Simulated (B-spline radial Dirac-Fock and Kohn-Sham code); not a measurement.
Model: ΔSCF Dirac-Fock with Breit, self-energy and vacuum polarisation, finite nucleus, configuration average. Program: a radial atomic solver. Free atoms and ions in their tabulated ground configurations, energies from the vacuum level.

Problem. Order these levels by binding energy, lowest first.
A. Ho⁶⁺ 3d5/2
B. At⁵⁺ 3p3/2
C. Bk⁷⁺ 4s
D. No⁷⁺ 4p3/2
E. Tc 2s
F. Hf⁶⁺ 3p1/2

Solution. A (1453.4 eV), D (1601.7 eV), C (1875.5 eV), F (2468.0 eV), E (3061.2 eV), B (3481.9 eV).

Values without a named source are computed, but for edge energies of neutral atoms, which are taken from tables.
